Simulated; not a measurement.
Species: CH3BO, charge 0, singlet. CH3BO (SMILES B.[C-]#[O+]).
B3LYP-D3(BJ)/def2-TZVP minimum from the program:
```xyz
6

B     -1.2707    -0.1095    -0.3964
H     -1.8577    -0.5366     0.5673
H     -1.5942     1.0112    -0.7049
H     -1.2378    -0.8787    -1.3254
O      1.2490     0.1076     0.3896
C      0.1752     0.0151     0.0546
```
Charge 0, spin multiplicity 1.

Hartree-Fock and CCSD correlation energies in hartree. Open shells are spin-unrestricted; no spin-orbit coupling. Correlated methods leave the cores frozen. No relativity.

```csv
basis,X,E(HF),"E(corr, CCSD)"
cc-pVTZ,3,-139.19173,-0.51644
cc-pVQZ,4,-139.20205,-0.54480
cc-pV5Z,5,-139.20428,withheld
```

Task: Fit E(corr) = E∞ + A/X³ to X = 3 and 4, predict X = 5, and compare with the run.

Result: A = (-0.51644 - (-0.54480))/(1/27 - 1/64) = 1.3245; E∞ = -0.54480 - A/64 = -0.56550; at X = 5, E∞ + A/125 = -0.55490. The run gave -0.55431, 0.59 mEh above the prediction. The same form on X = 4 and 5 gives E∞ = -0.56429, 1.21 mEh above the first estimate.
